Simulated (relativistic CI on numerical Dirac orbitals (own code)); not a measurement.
## Slater and spin-orbit integrals, Sg LV

These numbers are calculated, not measured: Dirac-Coulomb-Breit CI, separate exchange-only KLI orbitals for each configuration, model QED (radiative potential, 1s self-energy scaled to tabulated hydrogen-like ionisation energies), unscaled Slater integrals (own radial code, finite nucleus).

Slater integrals F^k, G^k are unscaled and averaged over j, outside the closed core [Ar] 3d10 4p6 4d10; ζ comes from projecting the Hamiltonian with its Breit term on Σ l·s of the shell.

- 4s²4f⁶: F^2(4f,4f) = 429630, F^4(4f,4f) = 281990, F^6(4f,4f) = 206870, ζ(4f) = 72418 cm⁻¹; <r>(4f) = 0.248, <r^2>(4f) = 0.0698 (bohr units).
- 4s²4f⁵5s: F^2(4f,4f) = 431970, F^4(4f,4f) = 283610, F^6(4f,4f) = 208090, ζ(4f) = 73341, G^3(4f,5s) = 58392 cm⁻¹; <r>(4f) = 0.2469, <r^2>(4f) = 0.06913, <r>(5s) = 0.4343, <r^2>(5s) = 0.2111 (bohr units).
- 4s²4f⁵5p: F^2(4f,4f) = 432190, F^4(4f,4f) = 283770, F^6(4f,4f) = 208210, ζ(4f) = 73446, F^2(4f,5p) = 176540, G^2(4f,5p) = 49739, G^4(4f,5p) = 48501, ζ(5p) = 1.2477e+06 cm⁻¹; <r>(4f) = 0.2468, <r^2>(4f) = 0.06907, <r>(5p) = 0.466, <r^2>(5p) = 0.2444 (bohr units).

Averages of the first 5 configurations, taken without configuration mixing, which lowers the lowest level and can move excited configurations by several eV; other configurations of the list can lie among them:

```json
{"Configuration": "4s²4f⁶", "Parity": "even", "States": "3003", "Average energy above the lowest level (eV)": "124.1"}
{"Configuration": "4s²4f⁵5s", "Parity": "odd", "States": "4004", "Average energy above the lowest level (eV)": "676.2"}
{"Configuration": "4s²4f⁵5p", "Parity": "even", "States": "12012", "Average energy above the lowest level (eV)": "932.8"}
{"Configuration": "4s4f⁷", "Parity": "odd", "States": "6864", "Average energy above the lowest level (eV)": "1800.7"}
{"Configuration": "4s²4f⁵6s", "Parity": "odd", "States": "4004", "Average energy above the lowest level (eV)": "1626.0"}
```

Run time: the calculation behind this took 1.8 s of wall time on one thread (processor not recorded).
